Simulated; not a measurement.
Correlation energies from several functionals, in hartree. Species: B4+ 1s1; S4+ [Ne] 3s2; Zn+ [Ar] 3d10 4s1; Cr+ [Ar] 3d5. Method: non-relativistic Kohn-Sham, LDA (Slater exchange, Perdew-Wang correlation), spin-polarised, spherical densities, point nucleus; computed with a radial shooting solver on a logarithmic mesh with Libxc functionals. Every spin shell is full or empty, so the densities are truly spherical. Functionals are evaluated on that one density, not self-consistently.

\begin{tabular}{lrrrr}
functional & B4+ & S4+ & Zn+ & Cr+ \\ \hline
PW92 & -0.040465 & -1.0296 & -2.6069 & -1.9205 \\
VWN5 & -0.040395 & -1.0346 & -2.6195 & -1.9303 \\
PBE & -0.0061984 & -0.44760 & -1.3749 & -0.97638 \\
PBEsol & -0.0087022 & -0.53260 & -1.5758 & -1.1259 \\
LYP & 0 & -0.52085 & -1.3973 & -1.0072 \\
P86 & 0.0041590 & -0.51837 & -1.5594 & -1.1044 \\
PW91 & -0.0083089 & -0.50083 & -1.4938 & -1.0659 \\
AM05 & -0.035322 & -0.92787 & -2.4018 & -1.7604 \\
TPSS & 0 & -0.45240 & -1.3770 & -0.97869 \\
revTPSS & 0 & -0.46377 & -1.3984 & -0.99661 \\
SCAN & 0 & -0.45521 & -1.3918 & -0.97975 \\
r2SCAN & 0 & -0.45947 & -1.3998 & -0.98643 \\
B95 & 0 & -0.55402 & -1.6465 & -1.1497 \\
\end{tabular}

Timing: 4 timed runs behind this took 0.09 to 0.25 s of wall time each, on one thread (processor not recorded).
